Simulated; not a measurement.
H₃F₂GaS (SMILES S.[F][GaH][F]), singlet, at the geometry of the source list, atoms displaced at random by about 0.08 Å a coordinate; the program with R2SCAN/STO-3G, gradient.

Input for the program:
Input:
```yaml
crystal:
  periodic: [false, false, false]
  atoms:
    - {symbol: Ga, position_ang: [0.24619487, -0.60694739, -0.74150001]}
    - {symbol: H, position_ang: [-0.16931251, -1.82092932, -0.84630325]}
    - {symbol: F, position_ang: [1.75698678, -0.15992074, -0.17589885]}
    - {symbol: F, position_ang: [-0.29621489, 0.38209030, -2.20548679]}
    - {symbol: S, position_ang: [-1.02460474, 0.75170470, 0.92260762]}
    - {symbol: H, position_ang: [-0.48271071, 0.04105620, 1.94742873]}
    - {symbol: H, position_ang: [-0.16430891, 1.50357781, 0.85479351]}
basis:
  gaussian:
    orbitals: STO-3G
hamiltonian:
  xc: r2scan
output: {forces: true}
```

What the program printed (banner, timings and long lists left out):

```
Functional definition: r2SCAN
463 factors; integrals over basis functions are off by at most 5.6e-5 eV
mean field evaluation 1: about -66964.2171 eV, gradient 4.5e2 eV
mean field evaluation 2: about -67569.0855 eV, gradient 9.9e1 eV
mean field evaluation 4: about -67416.9404 eV, gradient 2.1e2 eV
mean field evaluation 8: about -67631.6355 eV, gradient 1.7e2 eV
mean field evaluation 16: about -67880.9936 eV, gradient 2.9e-1 eV
mean field -67880.99451197 eV, -2494.5805369242 hartree, gradient 2.0e-5 eV, S^2 0.000000; 0 other end points of the search recorded, 0 dependent functions left out
the calculation of the forces begins
reference -67880.99451726 eV, -2494.5805371188 hartree; 34, 34 occupied and 6, 6 virtual orbitals, 463 factors
Total energy: -67880.99451726 eV, -2494.5805371188 hartree
Atom 0 at     0.246195    -0.606947    -0.741500 Å, force     1.846680    -1.618663    -1.949824 eV/Å
Atom 1 at    -0.169313    -1.820929    -0.846303 Å, force    -0.249606     1.304298     0.056954 eV/Å
Atom 2 at     1.756987    -0.159921    -0.175899 Å, force    -2.127349     0.369651    -0.940279 eV/Å
Atom 3 at    -0.296215     0.382090    -2.205487 Å, force     0.924889    -0.846333     2.080186 eV/Å
Atom 4 at    -1.024605     0.751705     0.922608 Å, force    -9.520719    -7.341142     0.855091 eV/Å
Atom 5 at    -0.482711     0.041056     1.947429 Å, force     0.140778     0.251196     0.111698 eV/Å
Atom 6 at    -0.164309     1.503578     0.854794 Å, force     8.985327     7.880994    -0.213826 eV/Å
Dipole moment:    -0.215151     0.463133     0.857753 e Å
```
